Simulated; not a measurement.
The europium ion Eu4+, configuration [Kr] 4d10 4f7 5s2 5p4 (not the ground configuration). Method: scalar-relativistic Kohn-Sham, BLYP, spin-polarised, spherical densities, finite nucleus; open shells are filled with parallel spins first (spin-orbit coupling, left out, can overturn this in heavy ions); Fermi nuclear charge, rms radius 5.1115 fm; computed with a radial shooting solver on a logarithmic mesh with Libxc functionals.

Normalised radial functions P(r) = r R(r), r in bohr:

```
   r/bohr * 4d up, o 5p down, + 4f down (the largest magnitude, 1.35, reaches the edge; | marks zero, & curves that meet)
 0.003179                             &
 0.004207                             &
 0.005566                             &
 0.007364                             &o
 0.009666                             &o
  0.01279                             &o
  0.01692                             & o
  0.02221                             +* o
  0.02939                             +*  o
  0.03889                             +  *o
  0.05104                             +   o*
  0.06753                             +  o    *
  0.08936                             |&         *
   0.1182                          o  | +            *
   0.1552                       o     |   +          *
   0.2053                       o     |      +   *
   0.2717                            o*           +
   0.3566               *             |     o         +
   0.4718    *                        |         o         +
   0.6243  *                          |    o               +
   0.8195        *               o    |                  +
    1.084              o   *          |              +
    1.435          o              *   |          +
    1.898               o            *|      +
    2.491                     o       *  +
    3.297                          o  *+
    4.362                             &
```

4d up: eigenvalue -178.29 eV, 1 radial node at r = 0.273 bohr, <r> = 0.655 bohr, 90 % of the charge inside 0.985 bohr. 5p down: eigenvalue -60.324 eV, 3 radial nodes at r = 0.0964, 0.284, 0.718 bohr, <r> = 1.56 bohr, 90 % of the charge inside 2.27 bohr. 4f down (empty): eigenvalue -39.997 eV, 0 radial nodes, <r> = 0.916 bohr, 90 % of the charge inside 1.58 bohr.

Time and hardware: the calculation behind this took 0.23 s of wall time on one thread (processor not recorded).
